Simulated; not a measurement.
Species: Cm+. Configuration: [Rn] 5f7 7s2. Method: Dirac Kohn-Sham, Slater X-alpha with alpha = 0.64, spin-unpolarised, spherical densities, finite nucleus; open shells fill j = l - 1/2 first; Fermi nuclear charge, rms radius 5.8153 fm; computed with a radial shooting solver on a logarithmic mesh with Libxc functionals.

Radial electron density D(r) = 4 pi r^2 rho(r):

```
   r/bohr * D(r) (the largest magnitude, 187, reaches the edge; | marks zero)
 0.001159 |         *
  0.00136 |           *
 0.001596 |              *
 0.001858 |                 *
  0.00218 |                    *
 0.002559 |                       *
 0.003003 |                           *
 0.003524 |                               *
 0.004102 |                                  *
 0.004814 |                                      *
 0.005649 |                                         *
 0.006629 |                                           *
 0.007717 |                                            *
 0.009056 |                                            *
  0.01063 |                                          *
  0.01247 |                                         *
  0.01464 |                                       *
  0.01704 |                                      *
  0.01999 |                                       *
  0.02346 |                                          *
  0.02754 |                                               *
  0.03231 |                                                   *
  0.03762 |                                                      *
  0.04415 |                                                     *
   0.0518 |                                                  *
  0.06079 |                                             *
  0.07134 |                                            *
  0.08305 |                                              *
  0.09746 |                                                   *
   0.1144 |                                                     *
   0.1342 |                                                *
   0.1575 |                                        *
   0.1834 |                                  *
   0.2152 |                                  *
   0.2525 |                                      *
   0.2963 |                                      *
   0.3477 |                              *
   0.4048 |                     *
   0.4751 |               *
   0.5575 |             *
   0.6542 |            *
   0.7678 |          *
   0.8938 |        *
    1.049 |     *
    1.231 |    *
    1.444 |   *
    1.682 | *
    1.973 | *
    2.316 |*
    2.718 |*
    3.189 *
    3.713 *
    4.357 *
    5.113 *
        6 *
    7.041 *
    8.197 *
    9.619 *
```

D(r) has 4 maxima, at r = 0.00816, 0.0395, 0.111, 0.271 bohr, and minima at 0.0170, 0.0696, 0.195 bohr, inside which lie 2.10, 10.84, 30.21 electrons.

Timing: the run behind this took 0.26 s of wall time on one thread (processor not recorded).
